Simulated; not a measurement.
The numbers below are computed, except where a source is named.
The thallium ion Tl70+, 11 electrons, occupied as [Ne] 3s1.

Level of theory: Dirac Kohn-Sham, BLYP, spin-unpolarised, spherical densities, point nucleus (a radial shooting solver on a logarithmic mesh with Libxc functionals).

Energy parts (eV):
| part | energy |
|---|---|
| total | -378068.28 |
| kinetic | 456467.49 |
| electron-nucleus | -857086.10 |
| Hartree | 26937.94 |
| exchange-correlation | -4387.61 |

Orbitals (lengths in bohr, moments of r in powers of bohr; r(90%) holds 90 % of the orbital's charge):
1s1/2: occ. 2; eigenvalue (eV) -92054.66; <1/r> 99.62; r(90%) 0.0298; <r^4> 3.735e-07; small-component weight 9.54e-02
2s1/2: occ. 2; eigenvalue (eV) -21385.10; <1/r> 24.95; r(90%) 0.105; <r^4> 0.00005026; small-component weight 2.25e-02
2p1/2: occ. 2; eigenvalue (eV) -20871.13; <1/r> 24.82; r(90%) 0.0916; <r^4> 0.00002939; small-component weight 2.25e-02
2p3/2: occ. 4; eigenvalue (eV) -18734.93; <1/r> 20.00; r(90%) 0.103; <r^4> 0.00004591; small-component weight 2.00e-02
3s1/2: occ. 1; eigenvalue (eV) -8835.612; <1/r> 10.09; r(90%) 0.236; <r^4> 0.001323; small-component weight 9.06e-03

The highest occupied level is 3s1/2 at -8835.6 eV. The density falls to 0.001 e/bohr^3 at r = 0.45 bohr. Summed over all electrons, <r^2> = 0.06853 bohr^2, which gives a Langevin (diamagnetic) susceptibility term of -0.0543 x 10^-6 cm^3/mol.

The run behind this took 0.06 s on one thread (processor not recorded).
